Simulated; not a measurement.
Values are calculated unless marked as measured or tabulated.
Species: U XLIX. Configuration: [Kr] 4d8. Level of theory: Dirac Kohn-Sham, exchange-only PBE, spin-unpolarised, spherical densities, finite nucleus; open shells fill j = l - 1/2 first; Fermi nuclear charge, rms radius 5.8571 fm (a radial shooting solver on a logarithmic mesh with Libxc functionals).

Unscreened Slater integrals over Kohn-Sham orbitals (hartree). Large and small components are both included. Empty in this configuration: 5s1/2.

integral           value
F0(4d5/2,4d5/2)   2.8223
F2(4d5/2,4d5/2)   1.4326
F4(4d5/2,4d5/2)  0.97591
F0(4d5/2,4d3/2)   2.8560
F2(4d5/2,4d3/2)   1.4455
G2(4d5/2,4d3/2)   1.4330
G4(4d5/2,4d3/2)  0.97667
F0(4d5/2,4p3/2)   2.7963
F2(4d5/2,4p3/2)   1.4224
G1(4d5/2,4p3/2)   1.7460
G3(4d5/2,4p3/2)   1.1241
F0(4d5/2,4p1/2)   2.9206
G3(4d5/2,4p1/2)   1.1760
F0(4d5/2,5s1/2)   2.0175
G2(4d5/2,5s1/2)  0.23905
F0(4d3/2,4d3/2)   2.8915
F2(4d3/2,4d3/2)   1.4616
F0(4d3/2,4p3/2)   2.8284
F2(4d3/2,4p3/2)   1.4312
G1(4d3/2,4p3/2)   1.7263
G3(4d3/2,4p3/2)   1.1159
F0(4d3/2,4p1/2)   2.9592
G1(4d3/2,4p1/2)   1.8955
F0(4d3/2,5s1/2)   2.0290
G2(4d3/2,5s1/2)  0.23024
F0(4p3/2,4p3/2)   2.7802
F2(4p3/2,4p3/2)   1.4374
F0(4p3/2,4p1/2)   2.8982
G2(4p3/2,4p1/2)   1.4161
F0(4p3/2,5s1/2)   2.0109
G1(4p3/2,5s1/2)  0.21716
F0(4p1/2,4p1/2)   3.0423
F0(4p1/2,5s1/2)   2.0528
G1(4p1/2,5s1/2)  0.20892
F0(5s1/2,5s1/2)   1.7098

Run time: the run behind this took 0.11 s (wall time) on one thread (processor not recorded).
